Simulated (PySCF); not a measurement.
Isomers of C5H13O2P.

All values: PBE0/pcSseg-1 (PySCF) at GFN2-xTB geometries, gas phase, one conformer each.

Problem. Rank by dipole moment, highest first.
A. `[CH3:1][CH2:2][CH2:3][P@@:4]([CH3:5])(=[O:6])[CH2:7][OH:8]` with C1–C2–C3–P4 -172°, C2–C3–P4–C5 -76°, C3–P4–C7–O8 -75°, P4–C7–O8–H -44°
B. `[CH3:1][O:2][CH2:3][CH2:4][P:5]([CH3:6])([CH3:7])=[O:8]` with C1–O2–C3–C4 -164°, O2–C3–C4–P5 55°, C3–C4–P5–C6 163°
C. `[CH3:1][C:2]([CH3:3])([CH3:4])[P@@:5]([CH3:6])(=[O:7])[OH:8]` with C2–P5–O8–H -121°
D. `[CH3:1][CH2:2][P@H:3](=[O:4])[CH2:5][CH2:6][CH2:7][OH:8]` with C1–C2–P3–O4 57°, C2–P3–C5–C6 -153°, P3–C5–C6–C7 -46°, C5–C6–C7–O8 -53°, C6–C7–O8–H 81°
E. `[CH3:1][CH2:2][P@:3]([CH3:4])(=[O:5])[CH2:6][O:7][CH3:8]` with C1–C2–P3–C4 179°, C2–P3–C6–O7 -52°, P3–C6–O7–C8 180°
F. `[CH3:1][O:2][CH2:3][CH2:4][PH:5][CH2:6][O:7][CH3:8]` with C1–O2–C3–C4 -171°, O2–C3–C4–P5 32°, C3–C4–P5–C6 -97°, C4–P5–C6–O7 177°, P5–C6–O7–C8 61°

Solution. D (4.96 D), E (3.91 D), A (3.67 D), B (3.09 D), C (2.57 D), F (2.29 D).

Problem. Rank by HOMO–LUMO gap, lowest first.
A. `[CH3:1][CH:2]([CH3:3])[CH2:4][P@:5]([CH3:6])(=[O:7])[OH:8]` with C1–C2–C4–P5 -172°, C2–C4–P5–C6 59°, C4–P5–O8–H 127°
B. `[CH3:1][O:2][CH2:3][CH2:4][PH:5][CH2:6][O:7][CH3:8]` with C1–O2–C3–C4 -171°, O2–C3–C4–P5 32°, C3–C4–P5–C6 -97°, C4–P5–C6–O7 177°, P5–C6–O7–C8 61°
C. `[CH3:1][CH2:2][CH2:3][P@@:4]([CH3:5])(=[O:6])[CH2:7][OH:8]` with C1–C2–C3–P4 -172°, C2–C3–P4–C5 -76°, C3–P4–C7–O8 -75°, P4–C7–O8–H -44°
D. `[CH3:1][O:2][CH2:3][CH2:4][P:5]([CH3:6])([CH3:7])=[O:8]` with C1–O2–C3–C4 -164°, O2–C3–C4–P5 55°, C3–C4–P5–C6 163°

Solution. B (7.35 eV), C (8.29 eV), D (8.43 eV), A (8.70 eV).

All values together:

```csv
SMILES,μ (D),HOMO (eV),LUMO (eV),lowest IAO charge (e),highest IAO charge (e),lowest Hirshfeld charge (e),highest Hirshfeld charge (e)
CCC[P@@](C)(=O)CO,3.67,-7.36,0.94,-0.938 (O),+1.496 (P),-0.404 (O),+0.431 (P)
CC[C@@H](C)[P@@](C)(=O)O,2.59,-7.58,1.05,-0.924 (O),+1.684 (P),-0.401 (O),+0.486 (P)
CCCC[P@](C)(=O)O,2.55,-7.73,1.08,-0.924 (O),+1.702 (P),-0.410 (O),+0.485 (P)
COCCP(C)(C)=O,3.09,-7.27,1.17,-0.939 (O),+1.538 (P),-0.411 (O),+0.438 (P)
CC[P@H](=O)CCCO,4.96,-7.41,0.91,-0.928 (O),+1.394 (P),-0.375 (O),+0.422 (P)
CC(C)(C)[P@@](C)(=O)O,2.57,-7.57,1.01,-0.928 (O),+1.677 (P),-0.406 (O),+0.482 (P)
CC(C)C[P@](C)(=O)O,2.58,-7.70,1.00,-0.922 (O),+1.697 (P),-0.401 (O),+0.487 (P)
CC[P@](C)(=O)COC,3.91,-7.43,1.03,-0.935 (O),+1.532 (P),-0.413 (O),+0.435 (P)
COCCPCOC,2.29,-6.38,0.97,-0.438 (C),+0.319 (P),-0.150 (O),+0.085 (P)
```

Conformers: `[CH3:1][CH2:2][CH2:3][P@@:4]([CH3:5])(=[O:6])[CH2:7][OH:8]` with C1–C2–C3–P4 -172°, C2–C3–P4–C5 -76°, C3–P4–C7–O8 -75°, P4–C7–O8–H -44°; `[CH3:1][CH2:2][C@@H:3]([CH3:4])[P@@:5]([CH3:6])(=[O:7])[OH:8]` with C1–C2–C3–C4 174°, C2–C3–P5–C6 -61°, C3–P5–O8–H -125°; `[CH3:1][CH2:2][CH2:3][CH2:4][P@:5]([CH3:6])(=[O:7])[OH:8]` with C1–C2–C3–C4 -178°, C2–C3–C4–P5 -178°, C3–C4–P5–C6 -179°, C4–P5–O8–H 124°; `[CH3:1][O:2][CH2:3][CH2:4][P:5]([CH3:6])([CH3:7])=[O:8]` with C1–O2–C3–C4 -164°, O2–C3–C4–P5 55°, C3–C4–P5–C6 163°; `[CH3:1][CH2:2][P@H:3](=[O:4])[CH2:5][CH2:6][CH2:7][OH:8]` with C1–C2–P3–O4 57°, C2–P3–C5–C6 -153°, P3–C5–C6–C7 -46°, C5–C6–C7–O8 -53°, C6–C7–O8–H 81°; `[CH3:1][C:2]([CH3:3])([CH3:4])[P@@:5]([CH3:6])(=[O:7])[OH:8]` with C2–P5–O8–H -121°; `[CH3:1][CH:2]([CH3:3])[CH2:4][P@:5]([CH3:6])(=[O:7])[OH:8]` with C1–C2–C4–P5 -172°, C2–C4–P5–C6 59°, C4–P5–O8–H 127°; `[CH3:1][CH2:2][P@:3]([CH3:4])(=[O:5])[CH2:6][O:7][CH3:8]` with C1–C2–P3–C4 179°, C2–P3–C6–O7 -52°, P3–C6–O7–C8 180°; `[CH3:1][O:2][CH2:3][CH2:4][PH:5][CH2:6][O:7][CH3:8]` with C1–O2–C3–C4 -171°, O2–C3–C4–P5 32°, C3–C4–P5–C6 -97°, C4–P5–C6–O7 177°, P5–C6–O7–C8 61°.

Time and hardware: 9 timed runs behind this (PBE0/pcSseg-1 NMR shielding; inputs of 21 atoms) took 19 s to 1.9 min of wall time each (median 1.7 min), on one thread of AMD EPYC 9R45 or Arm Neoverse N1 (where recorded). Some hosts were shared, so the times are rough.
